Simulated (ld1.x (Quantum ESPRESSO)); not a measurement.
Pseudopotential generation for In: TM, PBEsol, scalar-relativistic.

The input file (ld1.x (Quantum ESPRESSO) 7.5):

```
&input
   title='In', zed=49., rel=1, dft='PBESOL', iswitch=3,
   config='[Kr] 4d10 5s2 5p0.5 5d-2',
   nld=3, rlderiv=2.05, eminld=-3.0, emaxld=5.0, deld=0.02
 /
 &inputp
   pseudotype=2, tm=.true., lloc=-1, rcloc=1.50,
   nlcc=.true.,
   file_pseudopw='In.UPF', file_wfcaegen='ae.wfc', file_wfcncgen='nc.wfc', file_beta='beta', file_chi='chi'
 /
3
5S  1  0   2.00   0.00  1.75  1.75  0.0
5P  2  1   0.50   0.00  1.90  1.90  0.0
5D  3  2  -2.00   0.40  1.45  1.45  0.0
 &test
   configts(1)='5s2 5p0.5'
 /
```

Command:

```bash
ld1.x < In.in > In.out
```

Output (shortened: banner, matrices, multipoles, cross overlaps and the repeated all-electron block are left out):

```
Program LD1 v.7.5
     --------------------------- All-electron run ----------------------------

     In
     scalar relativistic calculation

     atomic number is 49.00
     dft =PBESOL   lsd =0 sic =0 latt =0  beta=0.20 tr2=1.0E-14
     Exchange-correlation= PBESOL
                           (   1   4  10   8   0   0   0)
     mesh =1241 r(mesh) = 100.30140 a.u. xmin = -7.00 dx = 0.01250
     1 Ry =  13.60569312 eV, c = 137.03599908

     n l     nl                  e(Ry)          e(Ha)          e(eV)
     1 0     1S 1( 2.00)     -2039.0741     -1019.5371    -27743.0168
     2 0     2S 1( 2.00)      -305.5462      -152.7731     -4157.1675
     2 1     2P 1( 6.00)      -274.3177      -137.1589     -3732.2829
     3 0     3S 1( 2.00)       -58.1700       -29.0850      -791.4430
     3 1     3P 1( 6.00)       -47.9452       -23.9726      -652.3273
     4 0     4S 1( 2.00)        -9.0414        -4.5207      -123.0142
     4 1     4P 1( 6.00)        -5.9923        -2.9961       -81.5292
     3 2     3D 1(10.00)       -32.0599       -16.0300      -436.1973
     4 2     4D 1(10.00)        -1.6241        -0.8120       -22.0967
     5 0     5S 1( 2.00)        -0.8417        -0.4209       -11.4523
     5 1     5P 1( 0.50)        -0.3902        -0.1951        -5.3095

     final scf error:  3.4E-15 reached in  26 iterations

     Etot =  -11757.778948 Ry,   -5878.889474 Ha, -159972.732176 eV

     Ekin =   12254.460311 Ry,    6127.230155 Ha,  166730.426374 eV
     Encl =  -28423.276554 Ry,  -14211.638277 Ha, -386718.378341 eV
     Eh   =    4724.463657 Ry,    2362.231829 Ha,   64279.602690 eV
     Exc  =    -313.426362 Ry,    -156.713181 Ha,   -4264.382898 eV

     normalization and overlap integrals

     s(1S/1S) =  1.000000  <r> =   0.0297  <r2> =    0.0012  r(max) =   0.0192
     s(2S/2S) =  1.000000  <r> =   0.1286  <r2> =    0.0195  r(max) =   0.1090
     s(2P/2P) =  1.000000  <r> =   0.1122  <r2> =    0.0154  r(max) =   0.0870
     s(3S/3S) =  1.000000  <r> =   0.3488  <r2> =    0.1392  r(max) =   0.3153
     s(3P/3P) =  1.000000  <r> =   0.3473  <r2> =    0.1400  r(max) =   0.3075
     s(4S/4S) =  1.000000  <r> =   0.8480  <r2> =    0.8144  r(max) =   0.7658
     s(4P/4P) =  1.000000  <r> =   0.9219  <r2> =    0.9731  r(max) =   0.8152
     s(3D/3D) =  1.000000  <r> =   0.3245  <r2> =    0.1251  r(max) =   0.2581
     s(4D/4D) =  1.000000  <r> =   1.1822  <r2> =    1.6793  r(max) =   0.9354
     s(5S/5S) =  1.000000  <r> =   2.5375  <r2> =    7.3541  r(max) =   2.1344
     s(5P/5P) =  1.000000  <r> =   3.3875  <r2> =   13.3371  r(max) =   2.7406

     ------------------------ End of All-electron run ------------------------

     --------------------- Generating NC pseudopotential ---------------------

      Generating local potential from pseudized AE potential:
      Matching radius rcloc =   1.5000

      Local pseudo, rcloc= 1.504 Estimated cut-off energy=    10.99 Ry

      Computing core charge for nlcc:

       r > 1.96 : true rho core
       r < 1.96 : rho core = a sin(br)/r    a=   2.45  b=   1.38

      Integrated core pseudo-charge :   4.57

      Wfc   5S  rcut= 1.747  Using Troullier-Martins method

      Wfc   5P  rcut= 1.884  Using Troullier-Martins method

      Wfc   5D  rcut= 1.467  Using Troullier-Martins method

     ------------------- End of pseudopotential generation -------------------

     Computing logarithmic derivative in   2.04306
     Computing logarithmic derivative in   2.04306
     Computing the partial wave expansion
     R is outside the sphere for l=    0 j= 0.00
     R is outside the sphere for l=    1 j= 0.00
     R is outside the sphere for l=    2 j= 0.00

     ---------------------- Testing the pseudopotential ----------------------

     In
     scalar relativistic calculation

     atomic number is 49.00   valence charge is  3.00
     dft =PBESOL   lsd =0 sic =0 latt =0  beta=0.20 tr2=1.0E-14
     mesh =1241 r(mesh) = 100.30140 xmin = -7.00 dx = 0.01250

     n l     nl             e AE (Ry)        e PS (Ry)    De AE-PS (Ry)
     1 0     5S   1( 2.00)       -0.84173       -0.84173       -0.00000
     2 1     5P   1( 0.50)       -0.39024       -0.39024       -0.00000

     eps = 9.4E-15  iter =  4

     Etot =  -11757.778948 Ry,   -5878.889474 Ha, -159972.732176 eV
     Etotps =    -7.454193 Ry,      -3.727097 Ha,    -101.419465 eV

     Ekin =       1.108403 Ry,       0.554201 Ha,      15.080591 eV
     Encl =      -7.175138 Ry,      -3.587569 Ha,     -97.622723 eV
     Ehrt =       2.087848 Ry,       1.043924 Ha,      28.406620 eV
     Ecxc =      -5.130253 Ry,      -2.565127 Ha,     -69.800650 eV
     (Ecc =      -3.649173 Ry,      -1.824587 Ha,     -49.649530 eV)
     Epseu=       1.654947 Ry,       0.827473 Ha,      22.516698 eV

     ---------------------- End of pseudopotential test ----------------------
```

Note: ghost states, extra bound levels that the all-electron valence spectrum of the same l lacks: s at -77.0 eV, d at -6.5 eV. A true bound ghost makes a file unfit for plane-wave use.

Generation and configuration tests took about 1.9 s on one core of a shared server CPU.
